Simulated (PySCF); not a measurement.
## `CC([Se]C)=C=CF`, C$_{5}$H$_{7}$FSe

Molfile (atoms numbered from 1):
```
C5H7FSe
     RDKit          3D

 14 13  0  0  0  0  0  0  0  0999 V2000
    2.2734    0.2381    0.2921 C   0  0  0  0  0  0  0  0  0  0  0  0
    1.3137   -1.3628   -0.2106 Se  0  0  0  0  0  2  0  0  0  0  0  0
   -0.4584   -0.6446   -0.2041 C   0  0  0  0  0  0  0  0  0  0  0  0
   -1.5075   -1.6301   -0.6308 C   0  0  0  0  0  0  0  0  0  0  0  0
   -0.6988    0.6007    0.1332 C   0  0  0  0  0  0  0  0  0  0  0  0
   -0.9292    1.8314    0.5128 C   0  0  0  0  0  0  0  0  0  0  0  0
   -0.9282    2.8767   -0.3260 F   0  0  0  0  0  0  0  0  0  0  0  0
    1.9669    0.5671    1.2934 H   0  0  0  0  0  0  0  0  0  0  0  0
    2.0829    1.0351   -0.4393 H   0  0  0  0  0  0  0  0  0  0  0  0
    3.3405   -0.0214    0.2950 H   0  0  0  0  0  0  0  0  0  0  0  0
   -1.3497   -1.9281   -1.6795 H   0  0  0  0  0  0  0  0  0  0  0  0
   -2.5107   -1.1944   -0.5361 H   0  0  0  0  0  0  0  0  0  0  0  0
   -1.4568   -2.5422   -0.0154 H   0  0  0  0  0  0  0  0  0  0  0  0
   -1.1500    2.1315    1.5433 H   0  0  0  0  0  0  0  0  0  0  0  0
  1  2  1  0
  2  3  1  0
  3  4  1  0
  3  5  2  0
  5  6  2  0
  6  7  1  0
  1  8  1  0
  1  9  1  0
  1 10  1  0
  4 11  1  0
  4 12  1  0
  4 13  1  0
  6 14  1  0
M  END
```

Level of theory: TDDFT CAM-B3LYP/aug-cc-pVDZ circular dichroism and optical rotation, one conformer, gas phase (PySCF). Geometry: PBE0-D3(BJ)/def2-SVP.

The calculation is non-relativistic, which matters for the atoms heavier than Zn. No stereocentre is labelled: unless the shape is locked (an allene, a helicene, a hindered biaryl), the mirror image is equally populated and a measured rotation or CD is zero.

Problem. Draw the ECD and absorption spectra from the lowest 12 states, each a Gaussian of half-width 0.2 eV at 1/e height.

Solution. 
```
E (eV)  λ (nm)  Δε (L mol⁻¹ cm⁻¹)  ε (L mol⁻¹ cm⁻¹)
  3.97     312               0.00             0.061
  4.07     305              +0.03             0.578
  4.17     297              +0.16              3.33
  4.27     290              +0.54              11.6
  4.37     284              +1.15              24.6
  4.47     277              +1.47              31.6
  4.57     271              +1.15              24.7
  4.67     266              +0.59              14.7
  4.77     260              +0.66              43.1
  4.87     255              +2.93               322
  4.97     250              +9.59              1610
  5.07     245             +17.22              5020
  5.17     240             +13.60              9740
  5.27     235              -3.07             12000
  5.37     231             -15.35              9890
  5.47     227             -14.06              6060
  5.57     223              -7.26              3030
  5.67     219              -2.49              1210
  5.77     215              -0.54               345
  5.87     211              +0.27               107
  5.97     208              +1.43               208
  6.07     204              +3.00               617
  6.17     201              +1.37              1590
  6.27     198              -7.49              4150
  6.37     195             -14.72             10500
  6.47     192              -3.10             21900
  6.57     189             +17.05             32600
  6.67     186             +13.17             33200
```
Δε uses R in velocity form, ε uses f in length form. Only the states computed contribute, so the short-wavelength end is incomplete.

Time and hardware: the PySCF run behind this (14 atoms in its input) took 88 s on one thread of AMD EPYC 7R13, with a peak memory of 1.2 GiB. The host was shared with other jobs, which can slow a run.
